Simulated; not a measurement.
Consider the redistribution: `[SiH3]C#C[SiH2]Cl` + `C[O][In]([OH])[Br]` → `O[SiH2]C#C[SiH3]` + `C[O][In]([Cl])[Br]`.

Program: an electronic-structure code. Geometries: PBE0-D4/def2-TZVP. ΔE: electronic, gas phase. CCSD(T)/CBS is the MP2 limit (def2-TZVPP, def2-QZVPP) plus CCSD(T) − MP2 in def2-TZVPP, frozen cores. This one scheme is used for every species. Functionals use def2-TZVPP. B3LYP here is the variant with VWN-RPA as its local correlation; programs differ in this. Elements past krypton have def2 core potentials. For Br, In outer-core shells are correlated without core-valence functions, which leaves a few kJ/mol of doubt a bond. Scalar relativity is left out up to krypton. One conformer a species, not always the lowest.

```tsv
level	ΔE (kJ/mol)	difference from CCSD(T)/CBS
r2SCAN-D4	-84.8	-2.4
B3LYP-D4	-86.5	-4.1
ωB97X-V	-84.6	-2.2
PBE0	-85.0	-2.6
B3LYP	-87.2	-4.8
HF/def2-TZVPP	-107.7	-25.3
CCSD/def2-TZVPP	-88.5	-6.1
HF/def2-QZVPP	-107.7	-25.3
SCS-MP2/def2-QZVPP	-82.8	-0.4
CCSD/CBS(def2)	-85.8	-3.4
CCSD(T)/CBS	-82.4	0
```

Largest T1 diagnostic among the species: 0.015.

From PBE to PBE0 (25 % exact exchange), in def2-TZVPP and without D4, ΔE moves by −8.7 kJ/mol. In def2-TZVPP, CCSD(T) changes the Hartree–Fock value by +22.5 kJ/mol (the triples alone add +3.3 kJ/mol) and MP2 changes it by +24.9 kJ/mol.

CCSD(T)/CBS has its own doubt, a few kJ/mol and more with outer-core shells, so smaller differences from it don't rank the levels.

Wall times of runs on species here (8 to 11 atoms): PBE0-D4/def2-TZVPP single point (4 runs), 3.2 to 8 s each on 2 to 4 threads; PBE0-D4/def2-TZVP vibrational analysis (3 runs), 2.2 to 5.9 min each on 2 to 4 threads, plus one NVIDIA H100 GPU for one of the runs. They ran on AMD EPYC 7R13 or Arm Neoverse V1 (where recorded). Some hosts and some GPUs were shared, so the times are rough. The program was a development build.
